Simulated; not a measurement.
Neutral francium inside a hard spherical wall (all orbitals vanish at R), configuration held at [Rn] 7s1 and not refilled when levels cross. Calculated with a radial shooting solver on a logarithmic mesh with Libxc functionals: scalar-relativistic Kohn-Sham, LDA (Slater exchange, Perdew-Wang correlation), spin-polarised, spherical densities, finite nucleus; open shells are filled with parallel spins first (spin-orbit coupling, left out, can overturn this in heavy ions); Fermi nuclear charge, rms radius 5.6951 fm. Eigenvalues in eV for spin up, with the zero of energy where the potential of the charges vanishes at infinity; a dash marks a level that is unbound or too diffuse for the functional's potential to be trusted. A positive occupied level is held by the wall or, in an anion where self-interaction has pushed it up, behind a barrier. The pressure on the wall is -dE/dV.

R (bohr)  E (hartree)  kinetic (hartree)    e(5d)    e(6s)    e(6p)   e(7s)  e(7p, empty)  e(6d, empty)  pressure (GPa)
free      -24235.9408          27869.776  -57.681  -28.632  -12.345  -2.495        -0.743        -0.428               0
20        -24235.9408          27869.776  -57.681  -28.632  -12.345  -2.494        -0.736        -0.423        < 0.0001
15        -24235.9407          27869.778  -57.666  -28.616  -12.330  -2.483        -0.663        -0.382         0.00106
10        -24235.9348          27869.818  -57.373  -28.331  -12.060  -2.172         0.204         0.072           0.104
7         -24235.8846          27870.053  -56.418  -27.431  -11.237  -0.377         3.793         1.647            2.12
5         -24235.5971          27871.361  -53.485  -24.938   -8.872   6.970        15.518         6.339            34.3
3         -24231.1556          27889.102  -34.264   -7.685   12.260  69.266        94.104        40.772            2010
2.5       -24224.5798          27913.120  -18.857   11.026   36.843  133.79        169.04        76.715            7900
2         -24204.5947          27982.450   13.843   62.406   102.45  284.26        337.39        162.84           40800

Timing: 9 timed runs behind this took 0.29 to 0.34 s of wall time each (median 0.32 s), on one thread (processor not recorded).
